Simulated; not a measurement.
Spin states of W(O)2F2, started from a rough parent molecule geometry. Each multiplicity (1, 3) was relaxed separately from this start (or a copy with other small noise):

```xyz
5

W      0.0753     0.0172     0.0004
O      1.3606    -0.4335    -1.0119
O      0.5426    -0.0175     1.6493
F     -0.6471     1.5482    -0.4127
F     -1.3314    -1.1144    -0.2250
```

Charge 0. Energies are electronic, without zero-point terms. Runs at multiplicity 5 are not shown (unconverged, doubtful or too high), so this orders the listed states alone. The multiplicity alone is fixed; the spatial state is the one that the search reached.

**Question.** Which multiplicity is lowest with PBE/def2-TZVP with def2 ECPs (unrestricted), and by how much?

**Answer.** Singlet < triplet. The singlet lies lowest; the triplet follows 86.3 kcal/mol above it.

```
state    ΔE (kcal/mol)  <S²>  point group                                                           bonding  Hessian
-------  -------------  ----  -----------  ----------------------------------------------------------------  -------
singlet            0.0  0.00          C2v                                           same bonds, tetrahedral  minimum
triplet           86.3  2.01           C2  same bonds, four-coordinate with largest angles of 137° and 137°  minimum
```

- singlet: distances W1–O2 1.715 Å, W1–O3 1.715 Å, W1–F4 1.868 Å, W1–F5 1.868 Å; angles at W1 106, 109, 109, 109, 109, 114°.
- triplet: distances W1–O2 1.790 Å, W1–O3 1.790 Å, W1–F4 1.882 Å, W1–F5 1.882 Å; angles at W1 91, 97, 102, 102, 137, 137°.

Spin–orbit coupling is left out, which matters for heavy atoms.
